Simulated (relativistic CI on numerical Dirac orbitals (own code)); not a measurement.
**Sensitivity of the levels of Es¹¹⁺ to α and to the nuclear radius**

Calculated at this level of theory: Dirac-Coulomb-Breit CI, KLI orbitals optimised for each configuration, derivatives by finite differences, unscaled Slater integrals, QED left out (own radial code, finite nucleus).

Configuration list (outside the closed core [Xe] 4f14 5d10 6s2): 5f⁶6p². The list is cut by size and lacks configurations that can hold low levels.

With x = (α/α₀)² − 1 an excitation energy changes as ω = ω₀ + qx; K = 2q/ω₀ is the relative enhancement. Terms are leading LS components, so labels can repeat. The field-shift factor is F = δν/δ⟨r²⟩ for the transition from the lowest level.

Lowest level 5f⁶6p² ⁵D0.

```
     Level  ω₀ (cm⁻¹)  q (cm⁻¹)      K  F (GHz/fm²)
5f⁶6p² ⁷F1     9370.2     15750   3.36         3.43
5f⁶6p² ⁷F2    17063.6     25010   2.93         5.79
5f⁶6p² ⁷F3    22872.5     29670   2.59         7.12
5f⁶6p² ⁷F4    27404.1     31970   2.33         7.92
5f⁶6p² ⁷F0    30128.2     24530   1.63          7.8
5f⁶6p² ⁷F5    30741.3     31640   2.06         8.45
5f⁶6p² ⁷F6    31194.0     21560   1.38         7.69
5f⁶6p² ⁵D1    41243.6     30270   1.47         10.3
5f⁶6p² ⁵L6    41251.1     22910   1.11         9.17
5f⁶6p² ⁵G2    46535.1     16950  0.728         8.37
5f⁶6p² ⁵H3    48573.9     19230  0.792         8.67
5f⁶6p² ⁵K5    50737.5     24360   0.96         9.65
5f⁶6p² ⁵D2    50794.3     32120   1.26         11.9
```

At this charge energies of transitions that change n are usually good to better than 1 %, and those within a shell (Δn = 0) to a few per cent. Terms inside the open d or f shell come out 10 to 20 % too wide with unscaled integrals. Levels and lines within the n = 5 or 6 shells can be off by up to 10 % or somewhat more, and those that change n by about 2 %, since core polarisation is missing.
